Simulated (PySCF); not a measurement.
Isomers of [C6H14P]+ (charge +1), mass 117.083 u with the commonest isotopes. Computed with PBE0-D3(BJ)/def2-SVP geometry optimisation, gas phase (PySCF). One conformer each, none proved a minimum here; rigid rotors.

Question: Order these by rotational constant B, smallest first.
A. `[CH3:1][PH+:2]([CH3:3])[CH:4]1[CH2:5][CH2:6][CH2:7]1` (charge +1) with C1–P2–C4–C5 -66°, P2–C4–C5–C6 -139°, C4–C5–C6–C7 18°, C5–C6–C7–C4 -18°, P2–C4–C7–C6 139°
B. `[CH3:1][CH2:2][C@@H:3]1[C@H:4]([CH3:5])[P@H+:6]1[CH3:7]` (charge +1) with C1–C2–C3–C4 161°
C. `[CH2:1]=[CH:2][PH2+:3][C:4]([CH3:5])([CH3:6])[CH3:7]` (charge +1) with C1–C2–P3–C4 117°

Answer: C (1311 MHz), A (1398 MHz), B (1692 MHz).

Question: Order these by dipole moment (about the centre of mass), largest first.
A. `[CH3:1][PH+:2]([CH3:3])[CH:4]1[CH2:5][CH2:6][CH2:7]1` (charge +1) with C1–P2–C4–C5 -66°, P2–C4–C5–C6 -139°, C4–C5–C6–C7 18°, C5–C6–C7–C4 -18°, P2–C4–C7–C6 139°
B. `[CH3:1][CH2:2][C@@H:3]1[C@H:4]([CH3:5])[P@H+:6]1[CH3:7]` (charge +1) with C1–C2–C3–C4 161°
C. `[CH2:1]=[CH:2][PH2+:3][C:4]([CH3:5])([CH3:6])[CH3:7]` (charge +1) with C1–C2–P3–C4 117°

Answer: A (3.36 D), B (2.88 D), C (1.99 D).

Question: Order these by rotational constant A, smallest first.
A. `[CH3:1][PH+:2]([CH3:3])[CH:4]1[CH2:5][CH2:6][CH2:7]1` (charge +1) with C1–P2–C4–C5 -66°, P2–C4–C5–C6 -139°, C4–C5–C6–C7 18°, C5–C6–C7–C4 -18°, P2–C4–C7–C6 139°
B. `[CH3:1][CH2:2][C@@H:3]1[C@H:4]([CH3:5])[P@H+:6]1[CH3:7]` (charge +1) with C1–C2–C3–C4 161°
C. `[CH2:1]=[CH:2][PH2+:3][C:4]([CH3:5])([CH3:6])[CH3:7]` (charge +1) with C1–C2–P3–C4 117°

Answer: B (2405 MHz), C (3477 MHz), A (3825 MHz).

| SMILES | point group | Ia (u·Å²) | Ib (u·Å²) | Ic (u·Å²) | κ | μa (D) | μb (D) | μc (D) |
| --- | --- | --- | --- | --- | --- | --- | --- | --- |
| CC[C@@H]1[C@H](C)[P@H+]1C | C1 | 210.17 | 298.69 | 453.81 | -0.10 | 2.78 | 0.74 | 0.10 |
| C=C[PH2+]C(C)(C)C | C1 | 145.36 | 385.48 | 396.50 | -0.97 | 1.66 | 1.07 | 0.20 |
| C[PH+](C)C1CCC1 | – | 132.12 | 361.49 | 456.36 | -0.79 | 3.36 | 0.00 | 0.09 |

Time and hardware: 3 timed runs behind this (PBE0-D3(BJ)/def2-SVP geometry optimisation; inputs of 21 atoms) took 83 s to 4.1 min of wall time each, on one thread of various Arm Neoverse and Intel Xeon processors. The hosts were shared with other jobs.
